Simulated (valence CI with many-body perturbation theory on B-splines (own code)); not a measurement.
**Mc I: calculated level list**

Method: configuration interaction combined with many-body perturbation theory (CI+MBPT): five valence electrons over a frozen Dirac-Fock core [Rn] 5f14 6d10, a basis of 9 s, 9 p, 8 d, 6 f, 3 g, 1 h functions for each j, with the one-electron correlation potential Σ1 (screened to all orders), the two-electron term Σ2, the three-electron term Σ3, Breit, model QED; selected single and double excitations, second order for the rest, scaled by the run's own slope (own B-spline code, finite nucleus).

Mean errors against measured p-block spectra of neutral and singly charged atoms are about 60 cm⁻¹ for light ones, 150 cm⁻¹ for heavy ones and 200 to 350 for 6p and 7p shells, the worst levels three or four times that.

Levels 1 to 15 of 15, with energies above the lowest level, (7s^2 7p1/2^2 7p3/2) J=3/2. "Leading %" is the weight of the configuration and term that name the level; weights of strongly mixed levels are sums over their largest components and can fall short. In the jj column 3d3/2^4 stands for four electrons in 3d with j = 3/2.

```csv
No.,Configuration,Term,J,E (eV),Leading %,Second component,Leading jj,g
1,7s2.7p3,2P°,3/2,0.0000,44,28 % 7s2.7p3 4S°,7s^2 7p1/2^2 7p3/2 (97 %),1.383
2,7s2.7p2.8s,4P,1/2,2.082,48,27 % 7s2.7p2.8s 2S,7s^2 7p1/2^2 8s (96 %),2.030
3,7s2.7p2.8p,2P°,1/2,3.105,43,39 % 7s2.7p2.8p 4D°,7s^2 7p1/2^2 8p1/2 (97 %),0.666
4,7s2.7p2.8p,2P°,3/2,3.553,31,20 % 7s2.7p2.8p 4D°,7s^2 7p1/2^2 8p3/2 (96 %),1.339
5,7s2.7p2.7d,2D,3/2,3.672,39,33 % 7s2.7p2.7d 4F,7s^2 7p1/2^2 7d3/2 (97 %),0.798
6,7s2.7p2.7d,2D,5/2,3.730,32,18 % 7s2.7p2.7d 4D,7s^2 7p1/2^2 7d5/2 (96 %),1.201
7,7s2.7p2.9s,4P,1/2,3.845,46,28 % 7s2.7p2.9s 2S,7s^2 7p1/2^2 9s (96 %),2.007
8,7s2.7p2.9p,2P°,1/2,4.174,43,38 % 7s2.7p2.9p 4D°,7s^2 7p1/2^2 9p1/2 (97 %),0.666
9,7s2.7p2.9p,2P°,3/2,4.335,30,19 % 7s2.7p2.9p 4D°,7s^2 7p1/2^2 9p3/2 (95 %),1.339
10,7s2.7p2.8d,2D,3/2,4.404,39,32 % 7s2.7p2.8d 4F,7s^2 7p1/2^2 8d3/2 (97 %),0.799
11,7s2.7p2.8d,2D,5/2,4.431,32,18 % 7s2.7p2.8d 4D,7s^2 7p1/2^2 8d5/2 (96 %),1.201
12,6f.7s2.7p2,2F°,5/2,4.447,38,30 % 6f.7s2.7p2 4G°,6f5/2 7s^2 7p1/2^2 (97 %),0.857
13,6f.7s2.7p2,2F°,7/2,4.448,33,17 % 6f.7s2.7p2 2G°,6f7/2 7s^2 7p1/2^2 (97 %),1.143
14,7s2.7p2.10s,4P,1/2,4.473,46,28 % 7s2.7p2.10s 2S,7s^2 7p1/2^2 10s (97 %),2.004
15,7s2.7p2.10p,2P°,1/2,4.622,43,38 % 7s2.7p2.10p 4D°,7s^2 7p1/2^2 10p1/2 (97 %),0.666
```

The ionisation energy to 7s2.7p2 3P_0 of the next ion comes out as 5.3055 eV. All 15 levels together are meant to be complete up to 4.650 eV.

Timing: the run behind this took 4.5 min (wall time) on one thread of Intel Xeon at 2.3 GHz. The host was shared, so the time is rough.
